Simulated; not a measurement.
Species: the einsteinium ion Es4+. Configuration: [Rn] 5f8.75 6f0.25 (fractional occupations, a model configuration).

Method: Dirac Kohn-Sham, LDA (Slater exchange, VWN5 correlation), spin-unpolarised, spherical densities, point nucleus; open shells fill j = l - 1/2 first; computed with a radial shooting solver on a logarithmic mesh with Libxc functionals.

Energy parts (Ry):
part                        energy
total                  -67974.1541
kinetic                 87455.3121
electron-nucleus      -179097.9280
Hartree                 24732.5268
exchange-correlation    -1064.0650

Orbitals (lengths in bohr, moments of r in powers of bohr; <r^-3> diverges for s and p1/2; r(max) is where P^2 peaks):
orbital  occ.  eigenvalue (Ry)  <r^-3>    r(max)      <r^2>  small-component weight
1s1/2       2        -10210.53       -  0.007039  0.0002106                1.52e-01
2s1/2       2        -1965.048       -   0.04318   0.003066                3.64e-02
2p1/2       2        -1898.706       -   0.03012   0.002077                3.65e-02
2p3/2       4        -1490.659   46250   0.04003   0.003235                2.98e-02
3s1/2       2        -510.0144       -    0.1225    0.01993                1.26e-02
3p1/2       2        -479.9889       -    0.1129    0.01777                1.26e-02
3p3/2       4        -384.1613   11850    0.1324    0.02381                1.06e-02
3d3/2       4        -338.2605    2126    0.1011    0.01769                1.05e-02
3d5/2       6        -319.7271    1561    0.1062    0.01927                1.00e-02
4s1/2       2        -137.9287       -    0.2717    0.09105                4.71e-03
4p1/2       2        -124.1539       -    0.2670    0.09001                4.61e-03
4p3/2       4        -98.23566    3255    0.3041     0.1160                3.84e-03
4d3/2       4        -76.84129   557.5    0.2907     0.1132                3.62e-03
4d5/2       6        -72.22228   397.2    0.3010     0.1211                3.45e-03
4f5/2       6        -44.00662   102.5    0.2513     0.1101                3.11e-03
4f7/2       8        -42.73147   94.96    0.2557     0.1138                3.04e-03
5s1/2       2        -34.42232       -    0.5533     0.3727                1.63e-03
5p1/2       2        -28.78026       -    0.5652     0.3981                1.53e-03
5p3/2       4        -22.06882   838.6    0.6392     0.5133                1.24e-03
5d3/2       4        -13.89422   123.2    0.6774     0.6203                1.03e-03
5d5/2       6        -12.89455   86.14    0.7006     0.6669                9.65e-04
6s1/2       2         -7.68558       -     1.150      1.725                4.18e-04
6p1/2       2         -5.93856       -     1.238      2.082                3.46e-04
6p3/2       4         -4.75393   142.2     1.431      2.797                2.58e-04
5f5/2       6         -3.92233   12.67    0.8278      1.274                5.48e-04
5f7/2    2.75         -3.77185   11.46    0.8439      1.339                5.25e-04
6f5/2    0.25         -1.24507  0.7759     3.382      16.22                4.80e-05
6f7/2       0         -1.23575  0.7405     3.430      16.57                4.79e-05

The highest occupied level is 6f5/2 at -16.940 eV. Summed over all electrons, <r^2> = 48.22 bohr^2, which gives a Langevin (diamagnetic) susceptibility term of -38.2 x 10^-6 cm^3/mol.

Run time: the run behind this took 0.26 s of wall time on one thread (processor not recorded).
